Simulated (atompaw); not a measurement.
# plutonium (Pu): PAW (atompaw) pseudisation with PBE, scalar-relativistic reference atom.

Input for atompaw 4.2.0.5:

```
Pu 94
GGA-PBE scalarrelativistic loggrid 2001 logderivrange -10 5 376
7 7 6 5 0 0
7 1 0
6 2 0
5 3 6
0 0 0
c
c
c
c
c
v
v
c
c
c
c
v
v
c
c
v
v
c
v
3
3.00 2.75 2.65 1.55
n
n
n
y
1.75
n
modrrkj vanderbiltortho sinc
4 1 troulliermartins
1.85
3.00
2.70
3.00
1.15
3.00
3.00
1.70
PWSCFOUT
UPFDX 0.0125d0 UPFXMIN -7.d0 UPFZMESH 94.d0
END
```

Command:

```bash
atompaw < Pu.input > Pu.log
```

Output (summary file):

```
Completed calculations for Pu (AE)

 Exchange-correlation type: GGA, Perdew-Burke-Ernzerhof

 Radial integration grid is logarithmic
 r0 =   7.3908065E-05 h =   6.9473581E-03   n =      2001 rmax =   8.0000000E+01

 Scalar relativistic calculation

 AEatom converged in  37 iterations
   nz     =  94.00
   delta  =       1.484867349668E-15

 All Electron Orbital energies:
  n  l      occupancy      energy
  1  0      2.0000000E+00 -8.9970028E+03
  2  0      2.0000000E+00 -1.6959972E+03
  3  0      2.0000000E+00 -4.3108648E+02
  4  0      2.0000000E+00 -1.1114489E+02
  5  0      2.0000000E+00 -2.4795206E+01
  6  0      2.0000000E+00 -3.6025233E+00
  7  0      2.0000000E+00 -2.8313314E-01
  2  1      6.0000000E+00 -1.3967792E+03
  3  1      6.0000000E+00 -3.4852455E+02
  4  1      6.0000000E+00 -8.4220482E+01
  5  1      6.0000000E+00 -1.6390272E+01
  6  1      6.0000000E+00 -1.6449949E+00
  7  1      0.0000000E+00 -7.0729468E-02
  3  2      1.0000000E+01 -2.7961356E+02
  4  2      1.0000000E+01 -5.8051015E+01
  5  2      1.0000000E+01 -7.7888959E+00
  6  2      0.0000000E+00 -9.6743864E-02
  4  3      1.4000000E+01 -3.0610205E+01
  5  3      6.0000000E+00 -1.4496073E-01

 Total energy
   Total                    :   -59142.10197689053894

 ---
 Completed calculations for Pu (SC)

 Exchange-correlation type: GGA, Perdew-Burke-Ernzerhof

 Radial integration grid is logarithmic
 r0 =   7.3908065E-05 h =   6.9473581E-03   n =      2001 rmax =   8.0000000E+01

 Scalar relativistic calculation

 SCatom converged in   4 iterations
   nz     =  94.00
   delta  =       9.158538455944E-16

 Valence Electron Orbital energies:
  n  l      occupancy      energy
   6  0      2.0000000E+00 -3.6025233E+00
   7  0      2.0000000E+00 -2.8313314E-01
   6  1      6.0000000E+00 -1.6449949E+00
   7  1      0.0000000E+00 -7.0729468E-02
   5  2      1.0000000E+01 -7.7888959E+00
   6  2      0.0000000E+00 -9.6743864E-02
   5  3      6.0000000E+00 -1.4496073E-01

 Total energy
   Total                    :   -59142.10197692605288
   Valence                  :    -1455.17369085173277

 PAW parameters:
       lmax =            3
         rc =    3.0127401460094938
        irc =         1529
   rc_shape =    2.7525617908165287
    rc_vloc =    2.6585857243803677
    rc_core =    1.5571045857961656
   Vloc: Norm-conserving Troullier-Martins with l= 4;e=   1.0000E+00
   Projector type: modified RKKJ projectors + Vanderbilt ortho.
   Sinc^2 compensation charge shape zeroed at   2.7526E+00

 Number of basis functions     8
 No.   n  nodes  l      Energy         Cp coeff         Occ
  1    6    5    0   -0.3602523E+01 -0.7530902E+00  0.2000000E+01
  2    7    6    0   -0.2831331E+00 -0.1207818E+02  0.2000000E+01
  3    6    4    1   -0.1644995E+01 -0.8692670E+01  0.6000000E+01
  4    7    5    1   -0.7072947E-01 -0.1775361E+03  0.0000000E+00
  5    5    2    2   -0.7788896E+01  0.1026802E+00  0.1000000E+02
  6    6    3    2   -0.9674386E-01  0.2470233E+01  0.0000000E+00
  7    5    1    3   -0.1449607E+00  0.3020608E+01  0.6000000E+01
  8  999    2    3    0.1750000E+01  0.9451340E-02  0.0000000E+00

 Eigenvalues of overlap operator (in the basis of projectors):
    1        2.46207897E-02
    2        3.87724183E-01
    3        1.43307738E+00
    4        2.27906908E+00
    5        2.73698701E+01
    6        3.20864281E+01
    7        4.07338340E+02
    8        5.23695776E+02

 Orbital leakage outside PAW augmentation regions
   orb  is_core?  %out_of_sphere
   1 0    T           0.00
   2 0    T           0.00
   3 0    T           0.00
   4 0    T           0.00
   5 0    T           0.00
   6 0    F           0.38
   7 0    F          78.17
   2 1    T           0.00
   3 1    T           0.00
   4 1    T          -0.00
   5 1    T           0.00
   6 1    F           3.91
   7 1    F          96.15
   3 2    T           0.00
   4 2    T          -0.00
   5 2    F           0.00
   6 2    F          57.42
   4 3    T           0.00
   5 3    F           4.59

 Summary of PAW energies
   Total valence energy     :  -1455.17364294910226
   Smooth energy            :     12.70488800183572
   One center               :  -1467.87853095093806
   Smooth kinetic           :    141.10086578279652
   Vloc energy              :   -105.94576198478835
   Smooth exch-corr         :    -28.42943886061929
   One-center xc            :   -953.29311270625135
```

The run took about 22 s on one core of a shared server CPU.
